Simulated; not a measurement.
The numbers below are computed, except where a source is named.
Species: No III. Configuration: [Rn] 5f14.

Code: a radial shooting solver on a logarithmic mesh with Libxc functionals. Model: Dirac Kohn-Sham, PBE, spin-unpolarised, spherical densities, point nucleus.

Energy parts (eV):
| part | energy |
|---|---|
| total | -1001687.47 |
| kinetic | 1320721.40 |
| electron-nucleus | -2672918.67 |
| Hartree | 366398.35 |
| exchange-correlation | -15888.56 |

Orbitals (lengths in bohr, moments of r in powers of bohr):
| orbital | occ. | eigenvalue (eV) | <1/r> | <r^4> |
|---|---|---|---|---|
| 1s1/2 | 2 | -150014.3 | 151.4 | 1.095e-07 |
| 2s1/2 | 2 | -29191.06 | 39.23 | 0.00001404 |
| 2p1/2 | 2 | -28214.95 | 38.99 | 7.768e-06 |
| 2p3/2 | 4 | -21715.05 | 25.71 | 0.00001799 |
| 3s1/2 | 2 | -7607.463 | 14.02 | 0.0005001 |
| 3p1/2 | 2 | -7168.549 | 13.87 | 0.0004166 |
| 3p3/2 | 4 | -5630.449 | 10.34 | 0.0007651 |
| 3d3/2 | 4 | -4974.459 | 10.24 | 0.0004709 |
| 3d5/2 | 6 | -4684.499 | 9.621 | 0.0005552 |
| 4s1/2 | 2 | -2056.883 | 5.998 | 0.009672 |
| 4p1/2 | 2 | -1854.233 | 5.870 | 0.009615 |
| 4p3/2 | 4 | -1432.975 | 4.662 | 0.01641 |
| 4d3/2 | 4 | -1123.447 | 4.491 | 0.01623 |
| 4d5/2 | 6 | -1049.773 | 4.271 | 0.01863 |
| 4f5/2 | 6 | -641.8844 | 4.038 | 0.01690 |
| 4f7/2 | 8 | -621.1779 | 3.956 | 0.01804 |
| 5s1/2 | 2 | -486.0464 | 2.728 | 0.1547 |
| 5p1/2 | 2 | -401.8670 | 2.609 | 0.1778 |
| 5p3/2 | 4 | -291.0061 | 2.142 | 0.3088 |
| 5d3/2 | 4 | -170.5087 | 1.923 | 0.4681 |
| 5d5/2 | 6 | -154.3004 | 1.832 | 0.5500 |
| 5f5/2 | 6 | -21.9965 | 1.305 | 3.833 |
| 5f7/2 | 8 | -19.6561 | 1.259 | 4.742 |
| 6s1/2 | 2 | -78.7653 | 1.123 | 3.851 |
| 6p1/2 | 2 | -53.7705 | 0.9931 | 6.279 |
| 6p3/2 | 4 | -37.1361 | 0.7880 | 13.97 |

The highest occupied level is 5f7/2 at -19.656 eV. For comparison, the ionisation energy in NIST's Atomic Spectra Database is 25.8 eV (semi-empirical). In exact Kohn-Sham theory the highest level is minus the ionisation energy, but local and semilocal functionals leave it too shallow, through self-interaction and a potential that decays too fast; potentials with the right tail come closer. Summed over all electrons, <r^2> = 51.39 bohr^2, which gives a Langevin (diamagnetic) susceptibility term of -40.7 x 10^-6 cm^3/mol. The density falls to 0.001 e/bohr^3 at r = 3.46 bohr.

Time and hardware: the run behind this took 0.24 s of wall time on one thread (processor not recorded).
